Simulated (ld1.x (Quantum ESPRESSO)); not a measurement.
# Pseudopotential generation for Si: TM, PBE, non-relativistic.

The input file (ld1.x (Quantum ESPRESSO) 7.5):

```
&input
   title='Si', zed=14., rel=0, dft='PBE', iswitch=3,
   config='[Ne] 3s2 3p0',
   nld=2, rlderiv=1.50, eminld=-4.0, emaxld=5.0, deld=0.02
 /
 &inputp
   pseudotype=2, tm=.true., lloc=1,
   nlcc=.true., new_core_ps=.true.,
   file_pseudopw='Si.UPF', file_wfcaegen='ae.wfc', file_wfcncgen='nc.wfc', file_beta='beta', file_chi='chi'
 /
2
3S  1  0   2.00   0.00  1.25  1.25  0.0
3P  2  1   0.00   0.00  1.35  1.35  0.0
 &test
   configts(1)='3s2 3p0'
 /
```

Command:

```bash
ld1.x < Si.in > Si.out
```

Resulting log (shortened: banner, matrices, multipoles, cross overlaps and the repeated all-electron block are left out):

```
Program LD1 v.7.5
     --------------------------- All-electron run ----------------------------

     Si

     atomic number is 14.00
     dft =PBE   lsd =0 sic =0 latt =0  beta=0.20 tr2=1.0E-14
     Exchange-correlation= PBE
                           (   1   4   3   4   0   0   0)
     mesh =1141 r(mesh) = 100.57892 a.u. xmin = -7.00 dx = 0.01250
     1 Ry =  13.60569312 eV

     n l     nl                  e(Ry)          e(Ha)          e(eV)
     1 0     1S 1( 2.00)      -132.5250       -66.2625     -1803.0948
     2 0     2S 1( 2.00)       -11.7704        -5.8852      -160.1441
     2 1     2P 1( 6.00)        -8.5950        -4.2975      -116.9404
     3 0     3S 1( 2.00)        -2.0930        -1.0465       -28.4772
     3 1     3P 1( 0.00)        -1.5079        -0.7539       -20.5157

     final scf error:  8.3E-15 reached in  20 iterations

     Etot =    -576.660891 Ry,    -288.330446 Ha,   -7845.871122 eV

     Ekin =     575.876973 Ry,     287.938486 Ha,    7835.205369 eV
     Encl =   -1356.346046 Ry,    -678.173023 Ha,  -18454.028064 eV
     Eh   =     243.981310 Ry,     121.990655 Ha,    3319.534834 eV
     Exc  =     -40.173129 Ry,     -20.086564 Ha,    -546.583262 eV

     normalization and overlap integrals

     s(1S/1S) =  1.000000  <r> =   0.1116  <r2> =    0.0168  r(max) =   0.0732
     s(2S/2S) =  1.000000  <r> =   0.5691  <r2> =    0.3869  r(max) =   0.4543
     s(2P/2P) =  1.000000  <r> =   0.5367  <r2> =    0.3631  r(max) =   0.3861
     s(3S/3S) =  1.000000  <r> =   1.9556  <r2> =    4.3815  r(max) =   1.7091
     s(3P/3P) =  1.000000  <r> =   2.2343  <r2> =    5.7818  r(max) =   1.9126

     ------------------------ End of All-electron run ------------------------

     --------------------- Generating NC pseudopotential ---------------------

      Generating local pot.: lloc=1, matching radius rcloc =   1.3500

      Computing core charge for nlcc:

       r > 1.15 : true rho core
      Core charge pseudized with two Bessel functions
      Integrated core pseudo-charge :   3.98

      Wfc   3S  rcut= 1.235  Using Troullier-Martins method

     ------------------- End of pseudopotential generation -------------------

     Computing logarithmic derivative in   1.49887
     Computing logarithmic derivative in   1.49887
     Computing the partial wave expansion
     R is outside the sphere for l=    0 j= 0.00
       no projector for channel:   1

     ---------------------- Testing the pseudopotential ----------------------

     Si

     atomic number is 14.00   valence charge is  4.00
     dft =PBE   lsd =0 sic =0 latt =0  beta=0.20 tr2=1.0E-14
     mesh =1141 r(mesh) = 100.57892 xmin = -7.00 dx = 0.01250

     n l     nl             e AE (Ry)        e PS (Ry)    De AE-PS (Ry)
     1 0     3S   1( 2.00)       -2.09304       -2.09304       -0.00000
     2 1     3P   1( 0.00)       -1.50788       -1.50788       -0.00000

     eps = 9.9E-15  iter =  3

     Etot =    -576.660891 Ry,    -288.330446 Ha,   -7845.871122 eV
     Etotps =   -12.358607 Ry,      -6.179304 Ha,    -168.147419 eV

     Ekin =       1.406848 Ry,       0.703424 Ha,      19.141139 eV
     Encl =      -8.417528 Ry,      -4.208764 Ha,    -114.526300 eV
     Ehrt =       1.835139 Ry,       0.917570 Ha,      24.968343 eV
     Ecxc =      -7.812398 Ry,      -3.906199 Ha,    -106.293084 eV
     (Ecc =      -6.553511 Ry,      -3.276755 Ha,     -89.165054 eV)
     Epseu=       0.629331 Ry,       0.314665 Ha,       8.562483 eV

     ---------------------- End of pseudopotential test ----------------------
```

Generation and configuration tests took about 0.94 s on one core of a shared server CPU.
